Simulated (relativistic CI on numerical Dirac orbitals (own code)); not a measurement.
# Fr¹⁵⁺: computed level list

Computed by Dirac-Coulomb-Breit CI, separate exchange-only KLI orbitals for each configuration, model QED, unscaled Slater integrals (own radial code, finite nucleus).

CI space (outside the closed core [Kr] 4d10 4f14): 5s2 5p6 5d4, 5s2 5p6 5d3 5f, 5s2 5p5 5d5, 5s2 5p6 5d3 6s, 5s2 5p6 5d3 6p, 5s2 5p6 5d3 5g, 5s 5p6 5d5, 5s2 5p5 5d4 5f, 5s2 5p6 5d2 5f 6s, 5s2 5p6 5d2 6s 6p, 5s2 5p6 5d3 6d, 5s2 5p5 5d4 5g, 5s 5p6 5d4 5f, 5s2 5p6 5d3 7s, 5s2 5p5 5d4 6s, 5s2 5p6 5d3 6f, 5s2 5p6 5d3 7p, 5s2 5p6 5d3 8s, 5s2 5p6 5d2 5f2, 5s2 5p6 5d 5f3, 5s2 5p6 5d 5f2 6s, 5s2 5p6 5d 5f2 6p, 5s2 5p6 5d 5f2 5g, 5s2 5p6 5d2 6s2, 5s2 5p6 5d 5f 6s2, 5s2 5p6 5d 6s2 6p, 5s2 5p6 5d 5g 6s2, 5s2 5p6 5d2 6p2, 5s2 5p6 5d 5f 6p2, 5s2 5p6 5d 6s 6p2, 5s2 5p6 5d 6p3, 5s2 5p6 5d 5g 6p2, 5p6 5d6, 5p5 5d7. Double excitations out of closed p, d and f shells are left out; levels of such configurations are missing from the list, as are those of other unlisted configurations, and high levels can miss mixing partners. These lack a partner that the ground configuration has and come out too high: 5s2 5p5 5d4 5f, 5s2 5p6 5d3 6d, 5s2 5p5 5d4 5g, 5s 5p6 5d4 5f, 5s2 5p6 5d3 7s.

The lowest level is 5s2 5p6 5d4 3P_0, with 53 % of that term; Hund's rules for 5s2 5p6 5d4 give 5D with J = 0, of which the calculation keeps J, while another term leads.

```
No.  Configuration  Term  J   E (eV)    %  Landé g
  1    5s2 5p6 5d4    3P  0   0.0000   53         
  2    5s2 5p6 5d4    5D  1   4.3799   68    1.499
  3    5s2 5p6 5d4    5D  2   6.5713   63    1.344
  4    5s2 5p6 5d4    3F  4   6.9665   30    1.115
  5    5s2 5p6 5d4    5D  3   7.4451   41    1.244
  6    5s2 5p6 5d4    5D  0  10.8501   58         
  7    5s2 5p6 5d4    5D  4  11.3049   42    1.159
  8    5s2 5p6 5d4    3F  2  11.5816   31    1.091
  9    5s2 5p6 5d4    3G  3  11.7247   46    1.077
 10    5s2 5p6 5d4    3H  5  12.6441   69    1.083
 11    5s2 5p6 5d4    3P  1  13.1805   51    1.183
 12    5s2 5p6 5d4    3H  6  13.3307   54    1.089
 13    5s2 5p6 5d4    3G  4  14.1861   59    1.032
 14    5s2 5p6 5d4    3F  3  14.2724   42    1.127
 15    5s2 5p6 5d4    3D  2  14.4071   37    1.113
 16    5s2 5p6 5d4    3F  4  16.8582   48    1.232
 17    5s2 5p6 5d4    3F  2  16.9578   41    1.024
 18    5s2 5p6 5d4    3F  3  18.2609   47    1.145
 19    5s2 5p6 5d4    1G  4  18.8283   37    1.103
 20    5s2 5p6 5d4    3G  5  19.2518   69    1.149
 21    5s2 5p6 5d4    3D  1  19.2651   63    0.861
 22    5s2 5p6 5d4    3P  2  19.5094   52    1.279
 23    5s2 5p6 5d4    1I  6  19.5559   54    1.075
 24    5s2 5p6 5d4    3P  0  20.7843   51         
 25    5s2 5p6 5d4    3F  2  21.1963   57    0.999
 26    5s2 5p6 5d4    1F  3  21.3892   41    1.085
 27    5s2 5p6 5d4    3F  3  24.0689   68    1.065
 28    5s2 5p6 5d4    3P  1  24.1177   92    1.454
 29    5s2 5p6 5d4    1S  0  24.1319   55         
 30    5s2 5p6 5d4    1G  4  24.5540   76    1.035
 31    5s2 5p6 5d4    1D  2  24.9604   60    1.115
 32    5s2 5p6 5d4    3F  4  26.4134   52    1.165
 33    5s2 5p6 5d4    1D  2  29.0806   55    1.026
 34    5s2 5p6 5d4    1S  0  34.5590   66         
 35     5d3(4F) 6s    5F  1  78.9234   64    0.239
 36     5d3(4F) 6s    5F  2  79.6867   38    1.050
 37     5d3(4F) 6s    5F  3  83.9252   77    1.234
 38     5d3(4F) 6s    5F  2  84.4011   50    1.084
 39     5d3(4P) 6s    5P  1  85.5334   48    1.761
 40     5d3(4F) 6s    5F  4  85.7243   53    1.213
 41     5d3(4F) 6s    3F  2  85.7536   44    1.230
 42    5p5 5d5(6S)   7P°  4  86.2060   48    1.566
 43     5d3(2G) 6s    3G  5  86.3805   43    1.198
 44     5d3(2G) 6s    3G  3  86.7569   48    0.927
 45     5d3(4P) 6s    3P  1  86.9436   34    1.285
 46     5d3(2H) 6s    3H  4  87.2012   42    0.970
 47     5d3(2P) 6s    3P  0  87.4632   99         
 48    5p5 5d5(4P)   3P°  2  88.8772   23    1.391
 49     5d3(4P) 6s    5P  3  89.4753   69    1.535
 50    5p5 5d5(4P)   5P°  3  90.3030   37    1.583
 51     5d3(4F) 6s    5F  4  90.9574   40    1.170
 52     5d3(4P) 6s    3P  2  91.0713   41    1.213
 53    5p5 5d5(6S)   7P°  4  91.2347   31    1.347
 54     5d3(4F) 6s    5F  5  91.4699   51    1.215
 55     5d3(4F) 6s    3F  3  91.5823   44    0.984
 56    5p5 5d5(2F)   3D°  1  92.0523   28    0.576
 57     5d3(2D) 6s    3D  2  92.5657   36    1.339
 58     5d3(4F) 6s    3F  4  92.6734   52    1.057
 59     5d3(2P) 6s    3P  1  92.6903   41    1.478
 60    5p5 5d5(2F)   3F°  3  92.8978   22    1.208
 61    5p5 5d5(4D)   5F°  5  93.1354   38    1.282
 62    5p5 5d5(4D)   5P°  2  93.3369   18    1.145
 63    5p5 5d5(4G)   5G°  6  93.3859   50    1.243
 64    5p5 5d5(4D)   5P°  1  93.4774   58    1.972
 65     5d3(4P) 6s    3P  1  93.5317   55    1.165
 66     5d3(2H) 6s    3H  6  93.7089  100    1.166
 67    5p5 5d5(4D)   5D°  3  93.7143   34    1.346
 68     5d3(4P) 6s    3P  0  93.8909  100         
 69     5d3(2D) 6s    3D  3  93.9857   57    1.281
 70    5p5 5d5(2F)   3F°  4  94.1247   34    1.184
```

Energies count from the lowest computed level; ° marks odd parity. Percentages are summed over parent terms; the parents shown are those of the largest component, closed shells are left out there.

The mean weight of the leading LS term, summed over parents, in these 70 levels is 51 %, and that of the leading jj configuration (from the same eigenvectors) 83 %, so jj coupling describes them better and the LS labels are nominal.

At this charge energies of transitions that change n are usually good to better than 1 %, and those within a shell (Δn = 0) to a few per cent. Terms inside the open d or f shell come out 10 to 20 % too wide with unscaled integrals. Levels and lines within the n = 5 or 6 shells can be off by up to 10 % or somewhat more, and those that change n by about 2 %, since core polarisation is missing.

LS names give the leading component of a level, which can be under half, so a name can repeat, a term be missing and a line seem to break the LS rules.

The run behind this took 16 s of wall time on one thread of AMD EPYC 7B13 (Zen 3). The host was shared, so the time is rough.
